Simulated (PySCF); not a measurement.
Compound: C4H6F2O2.
Geometry (PBE0-D3(BJ)/def2-SVP, Å), atoms numbered from 1 in this order:
```
atom  x, y, z in Å
C1    -1.110    0.818    0.715
C2    -0.389   -0.239   -0.065
O3     0.872   -0.572    0.437
C4     1.891    0.253    0.076
F5     3.026   -0.413    0.272
F6     1.922    1.352    0.867
C7    -1.045   -1.296   -0.825
O8    -0.452   -0.166   -1.457
H9    -0.565    1.770    0.654
H10   -1.171    0.527    1.773
H11   -2.123    0.961    0.316
H12    1.815    0.582   -0.974
H13   -2.140   -1.341   -0.873
H14   -0.511   -2.243   -0.960
```

Level: CAM-B3LYP/def2-SVPD in PySCF, non-relativistic, on one gas-phase PBE0-D3(BJ)/def2-SVP geometry that isn't relaxed in the solvent. The solvent is an IEF-PCM continuum (cavity from Bondi-type radii × 1.2), and excitations are vertical TDDFT with non-equilibrium linear response and a frozen core. The model holds no explicit solvent molecules, cavitation or dispersion.

```
run  E − E(gas) (kJ/mol)  HOMO (eV)  HOMO–LUMO gap (eV)  dipole (D)  lowest singlet (eV)  static polarisability (au)
gas                 0.00     -10.27               11.50        2.83                 8.34                        56.5
  P               -22.97     -10.10               11.54        3.44                 8.32                        71.7
  Q               -16.84     -10.13               11.55        3.27                 8.32                        67.0
```

Question: The runs were made in chloroform and methanol. Which run belongs to which solvent?

Answer: P = methanol, Q = chloroform. The dielectric constants are 4.711 (chloroform), 32.61 (methanol), and the energy falls further as ε rises. The optical constants n² used for the excitations are 2.09, 1.77 in the same order. In this model the ground state sees the solvent through ε alone.

Question: How constant is the ratio of the lowering to (ε − 1)/(2ε + 1)?

Answer: 
```tsv
solvent	(ε − 1)/(2ε + 1)	E − E(gas) (kJ/mol)	ratio (kJ/mol)	polarisation term (kJ/mol)
chloroform	0.356	-16.84	-47.3	-18.46
methanol	0.477	-22.97	-48.1	-26.05
```

The ratio changes by +1.8 % in size from chloroform to methanol. The polarisation term is half the interaction of the solute with the induced surface charges.

Run times: 3 timed runs behind this (TDDFT CAM-B3LYP/def2-SVPD; inputs of 14 atoms) took 39 to 49 s of wall time each, on one thread (processor not recorded).
